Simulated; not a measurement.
Reactions of `CN[SiH](N)N`.

Computed with an electronic-structure code on PBE0-D4/def2-TZVP structures; ΔE is electronic, products minus reactants. CCSD(T)/CBS adds triple-zeta CCSD(T) − MP2 to the extrapolated MP2 energy (def2 sets, frozen cores). This one scheme is used for every species. Elements past krypton have def2 core potentials. For In outer-core shells are correlated without core-valence functions, which leaves a few kJ/mol of doubt a bond. One conformer a species, not always the lowest.

Q: Order these by ΔE at CCSD(T)/CBS, lowest first. (An estimate is asked.)
A. `CN[SiH](N)N` + `O=[CH][AlH][F]` → `CN[SiH](N)F` + `[NH2][AlH][CH]=O`
B. `CN[SiH](N)N` + H₂S → `N[SiH](N)S` + CH₃NH₂
C. `CN[SiH](N)N` + `OCF` → `N[SiH](N)F` + `CNCO`
D. `CN[SiH](N)N` + `[F][In]([F])[SH]` → `N[SiH](N)S` + `C[NH][In]([F])[F]`
E. `CN[SiH](N)N` + `FCN[SiH3]` → `N[SiH](N)N[SiH3]` + `CNCF`

A: C (-25.9 kcal/mol), E (-6.7 kcal/mol), A (-2.5 kcal/mol), B (-0.5 kcal/mol), D (+18.3 kcal/mol).

Largest T1 diagnostic: 0.016, for `[F][In]([F])[SH]`.

Wall-clock times of runs on species here: PBE0-D4/def2-TZVP vibrational analysis (13 runs), 2.9 s to 3.1 min each. They ran on 2 to 4 threads of various AMD EPYC, Arm Neoverse and Intel Xeon processors (where recorded). Some shared hosts; development build.
